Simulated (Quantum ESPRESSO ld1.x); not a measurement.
Fr76+, 11 electrons, occupied as [Ne] 3s1. All-electron calculation, non-relativistic Kohn-Sham, LDA (Slater exchange, VWN5 correlation), spin-unpolarised, spherical densities, point nucleus; relativity is left out, which matters for an element this heavy. Program: ld1.x of Quantum ESPRESSO 7.5.

Radial electron density D(r) = 4 pi r^2 rho(r):

```
   r/bohr * D(r) (the largest magnitude, 128, reaches the edge; | marks zero)
 0.001369 |   *
 0.001531 |    *
 0.001699 |    *
   0.0019 |      *
 0.002108 |       *
 0.002358 |        *
 0.002638 |          *
 0.002927 |            *
 0.003273 |              *
 0.003632 |                 *
 0.004063 |                    *
 0.004508 |                       *
 0.005042 |                          *
 0.005595 |                             *
 0.006258 |                                 *
 0.006944 |                                    *
 0.007767 |                                       *
 0.008618 |                                         *
 0.009639 |                                            *
  0.01078 |                                             *
  0.01196 |                                              *
  0.01338 |                                              *
  0.01485 |                                             *
  0.01661 |                                            *
  0.01843 |                                          *
  0.02061 |                                        *
  0.02287 |                                       *
  0.02558 |                                       *
  0.02838 |                                        *
  0.03175 |                                          *
  0.03551 |                                             *
   0.0394 |                                                 *
  0.04407 |                                                    *
   0.0489 |                                                      *
   0.0547 |                                                      *
  0.06069 |                                                   *
  0.06789 |                                             *
  0.07533 |                                     *
  0.08425 |                            *
  0.09349 |                     *
   0.1046 |              *
    0.116 |         *
   0.1298 |      *
   0.1452 |    *
   0.1611 |   *
   0.1802 |  *
   0.1999 |  *
   0.2236 | *
   0.2481 |*
   0.2775 *
   0.3079 *
   0.3444 *
   0.3822 *
   0.4275 *
   0.4743 *
   0.5305 *
```

D(r) has 2 maxima, at r = 0.0125, 0.0509 bohr, and minima at 0.0248 bohr, inside which lie 2.06 electrons.

Timing: the calculation behind this took 0.99 s of wall time on one thread (processor not recorded).
